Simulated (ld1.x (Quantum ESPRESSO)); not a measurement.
**Cutoff test, P, PAW**

```json
{
 "Element": "P (Z = 15)",
 "Generator": "ld1.x (Quantum ESPRESSO) 7.5",
 "Type": "PAW",
 "Functional": "PBEsol",
 "Relativity": "scalar-relativistic",
 "Frozen core": "[He]",
 "Valence charge": "13",
 "Reference configuration": "2s2 2p6 3s2 3p1 (charge +2)",
 "Partial waves": "2s (bound): rcut 0.70, rcutus 0.80 bohr; 3s (bound): rcut 0.70, rcutus 0.80 bohr; 2p (bound): rcut 0.75, rcutus 0.90 bohr; 3p (bound): rcut 0.75, rcutus 0.90 bohr; 3d channel at -0.15 Ry: rcut 0.70, rcutus 0.85 bohr",
 "Local potential": "all-electron potential smoothed inside 0.65 bohr (lloc = -1)",
 "Core correction": "a·sin(br)/r model core, default radius (ld1.x builds one for every PAW set, though the input has nlcc=.false.)",
 "Augmentation charge": "BESSEL, radius 0.60 bohr"
}
```

The pseudo-atom Hamiltonian at the reference potential is diagonalised in spherical Bessel functions j_l(qr) that vanish at 20 bohr, with q² up to the cutoff. All-electron valence levels (Ry): 2s -14.4853, 3s -2.4914, 2p -10.8708, 3p -1.7816.

How do the lowest levels (Ry) of each channel move with the cutoff, and are there ghosts?

```csv
cutoff (Ry),s #1,s #2,p #1,p #2,d #1,d #2,f #1,Σ f·Δε (mRy)
8,-9.6863,-1.6690,-4.1059,-0.8964,-0.7879,-0.3404,-0.2887,52717.6
21,-13.2477,-2.2037,-8.5554,-1.3301,-0.8471,-0.3594,-0.2891,17394.8
50,-14.4091,-2.4290,-10.6870,-1.5574,-0.8712,-0.3671,-0.2891,1604.6
90,-14.4838,-2.4777,-10.8647,-1.6368,-0.8771,-0.3690,-0.2891,212.3
180,-14.4852,-2.4913,-10.8707,-1.7795,-0.8779,-0.3693,-0.2891,3.6
350,-14.4853,-2.4914,-10.8708,-1.7815,-0.8780,-0.3693,-0.2891,0.2
400,-14.4853,-2.4914,-10.8708,-1.7816,-0.8780,-0.3693,-0.2891,0.0
```

Result: no extra level below or beside the all-electron valence levels (s, p, d, f tested); 10 mRy is reached at 160 Ry and 1 mRy at 260 Ry.

Time and hardware: the run behind this took 1.3 s of wall time on one thread (processor not recorded).
